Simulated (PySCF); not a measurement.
Theory: delta-SCF UKS SCAN, pcX-2 on the ionised atom, pcseg-1 elsewhere, spin-free X2C in PySCF 2.14.0. Geometries: GFN2-xTB; isolated species, one conformer each. Values against the vacuum level.

(1) Order these sites by rising C 1s binding energy.
A. C3 in `[CH3:1][c:2]1[cH:3][cH:4][o:5][n:6]1`
B. C2 in `[CH2:1]=[CH:2]/[N:3]=[CH:4]\[C:5](=[O:6])[OH:7]`
C. C2 in `[H]/[N:4]=[C:3](/[CH:2]=[CH2:1])[CH:5]=[O:6]`
D. Carbon in `OC(F)(F)F`

(2) Rank by computed O 1s binding energy, lowest first.
A. Oxygen in `Nc1ccoc1`
B. Oxygen in `O=C=NC1CC1`
C. Oxygen in `OC(F)(F)F`
D. O7 in `[CH2:1]=[CH:2]/[N:3]=[CH:4]\[C:5](=[O:6])[OH:7]`
E. Oxygen in `O=C1CCC(=O)N1`

(3) Order these sites by rising N 1s binding energy.
A. Nitrogen in `O=C=NC1CC1`
B. Nitrogen in `O=C1CCC(=O)N1`
C. Nitrogen in `C(O)(=O)/C=N\C=C`
D. Nitrogen in `[H]/N=C(/C=C)C=O`

Answers

(1) A (290.80 eV), C (291.15 eV), B (291.44 eV), D (300.39 eV).

From the lowest up, the atoms are bonded to: 2 C (aromatic in the SMILES) and H (290.80); C (double bond), C and H (291.15); N, C (double bond) and H (291.44); 3 F and O (300.39).

(2) E (537.80 eV), B (538.98 eV), A (539.67 eV), D (540.12 eV), C (541.52 eV).

From the lowest up, the atoms are bonded to: C (double bond) (537.80); C (double bond) (538.98); 2 C (aromatic in the SMILES) (539.67); C and H (540.12); C and H (541.52).

(3) D (404.45 eV), C (405.41 eV), A (405.83 eV), B (406.69 eV).

The highest is bonded to 2 C and H, the lowest to C (double bond) and H; the range is 2.24 eV.

3 of these hole states are spin-contaminated (⟨S²⟩ up to 0.87, against 0.75; counted from 0.85) and less certain.

Cost: 7 timed runs behind this (inputs of 6 to 12 atoms) took 7.6 to 82 s of wall time each (median 35 s), on one thread of Arm Neoverse N1 or Intel Xeon Platinum 8375C (where recorded). Some hosts were shared with other jobs, which can slow a run.
